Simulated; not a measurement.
Abridged output of a molecular run:

```
Functional definition: HF
1808 factors; integrals over basis functions are off by at most 1.1e-3 eV
mean field evaluation 1: about -13326.6087 eV, gradient 4.5e1 eV
mean field evaluation 2: about -13326.9197 eV, gradient 4.5e1 eV
mean field evaluation 4: about -13330.8182 eV, gradient 4.7e0 eV
mean field evaluation 8: about -13330.8831 eV, gradient 2.6e-1 eV
mean field -13330.88330170 eV, -489.9009253403 hartree, gradient 2.9e-6 eV, S^2 0.000000; 0 other end points of the search recorded, 0 dependent functions left out
7 core orbitals not correlated: weight in the atoms' cores, before any rotation towards them, 1.000 or more for the frozen orbitals, at most 0.000 for the correlated occupied ones
reference -13330.88330170 eV, -489.9009253403 hartree; 22, 22 occupied and 258, 258 virtual orbitals, 1808 factors
second order -40.33855820 eV of doubles, -0.00000000 eV of singles
cycle   1  -40.09015432 eV  change    2.5e-1 eV  update   1.2e-1
cycle   2  -40.91370061 eV  change   -8.2e-1 eV  update   3.5e-2
cycle   3  -41.10489546 eV  change   -1.9e-1 eV  update   1.6e-2
cycle   4  -41.08451002 eV  change    2.0e-2 eV  update   3.2e-3
cycle   5  -41.08259966 eV  change    1.9e-3 eV  update   1.4e-3
cycle   6  -41.08425261 eV  change   -1.7e-3 eV  update   4.6e-4
cycle   7  -41.08411123 eV  change    1.4e-4 eV  update   1.9e-4
cycle   8  -41.08394493 eV  change    1.7e-4 eV  update   5.7e-5
cycle   9  -41.08395590 eV  change   -1.1e-5 eV  update   2.2e-5
perturbative correction -1.39879345 eV, -0.0514047113 hartree
Total energy: -13373.36605105 eV, -491.4621375831 hartree
```

Its atoms:

Z-matrix (Å, degrees):
```
C
F 1 1.387
C 1 1.514 2 108.2
C 1 1.519 2 107.0 3 -121.8
O 1 1.370 2 109.6 3 116.3
F 3 1.375 1 109.9 2 -66.8
H 3 1.092 1 108.8 2 52.9
H 3 1.092 1 109.8 2 173.4
F 4 1.382 1 108.2 2 -73.7
H 4 1.090 1 110.7 2 45.7
H 4 1.093 1 110.2 2 168.2
H 5 0.965 1 107.9 2 75.2
```

**Question.** Which basis set was used?
A. def2-TZVPPD
B. def2-TZVPP
C. def2-SVP
D. cc-pV(Q+d)Z

**Answer.** B. It gives 287 functions.

**Question.** Write the keys of the input that set method, charge and spin (a neutral closed shell needs none for the last two).

**Answer.** 
```yaml
correlation: {method: ccsd_t}
```

Wall-clock times of runs on this molecule (12 atoms): CCSD(T)/def2-SVP single point, 15 s; CCSD(T)/def2-TZVPP single point, 8.4 min. They ran on 4 threads of Arm Neoverse V2. The hosts were shared with other jobs. The program was a development build.
